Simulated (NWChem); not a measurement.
Species: BNH6; SMILES of its parts B.N

```xyz
8

B      0.0000     0.0000     0.9258
H      1.1609     0.2125     1.2515
H     -0.7645     0.8992     1.2515
H     -0.3965    -1.1116     1.2515
N      0.0000     0.0000    -0.7099
H      0.6142    -0.7264    -1.0797
H      0.3220     0.8951    -1.0797
H     -0.9362    -0.1687    -1.0797
```
Atoms are numbered in this order, from 1.

The geometry was optimised at PBE0/def2-SVP.

 Unshifted, non-relativistic core excitations; the lowest 4 roots alone, so stronger bands may lie above.

Task: List the first B K-edge excitations from BHandHLYP/cc-pVTZ, restricted-window TDA (NWChem).

Result: 
```json
[
 {"state": "S1", "energy (eV)": "188.3", "dipole oscillator strength": "0.0168", "leading excitation (squared amplitude)": "1s of atom 1 or its equivalents → LUMO (0.89)"},
 {"state": "S2", "energy (eV)": "190.5", "dipole oscillator strength": "0.0039", "leading excitation (squared amplitude)": "1s of atom 1 or its equivalents → LUMO+1 (0.97)"},
 {"state": "S3", "energy (eV)": "190.5", "dipole oscillator strength": "0.0039", "leading excitation (squared amplitude)": "1s of atom 1 or its equivalents → LUMO+2 (0.97)"},
 {"state": "S4", "energy (eV)": "191.0", "dipole oscillator strength": "0.0273", "leading excitation (squared amplitude)": "1s of atom 1 or its equivalents → LUMO+3 (0.68)"}
]
```
